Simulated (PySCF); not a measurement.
## How methods differ on the ionisation energy of Po(2+)

Po(2+) [Xe] 4f14 5d10 6s2 6p2 (3P) → Po(3+) [Xe] 4f14 5d10 6s2 6p1 (2P), as a difference of total energies. Calculation: PySCF 2.14, in aug-cc-pVTZ-PP with ECP60MDF (6s5p4d2f, 55 functions); a scalar-relativistic core potential. Correlated levels: valence: 5s2 5p6 5d10 frozen. The calculations carry no spin-orbit coupling.

```tsv
method	ionisation energy (eV)
UHF	25.601
LDA	26.366
PBE	26.119
PBE0	26.185
r2SCAN	26.274
PW91	26.206
BP86	26.257
PBEsol	26.177
BHandHLYP	26.112
MP2 (valence)	25.877
SCS-MP2 (valence)	25.821
```

**Question.** How much does correlation contribute at MP2 (valence)?

**Answer.** 25.877 − (25.601) = 0.276 eV, measured against UHF.

Spin-orbit coupling is strong in these open shells (close to jj coupling). The scalar numbers leave it out and a first-order estimate fails, so it can dominate the gap to the real levels.

Errors of the correlated levels include the incompleteness of this basis and the frozen core.

For comparison: 27.3 ± 0.7 eV (semi-empirical (NIST evaluation); NIST Atomic Spectra Database, ionization energies).
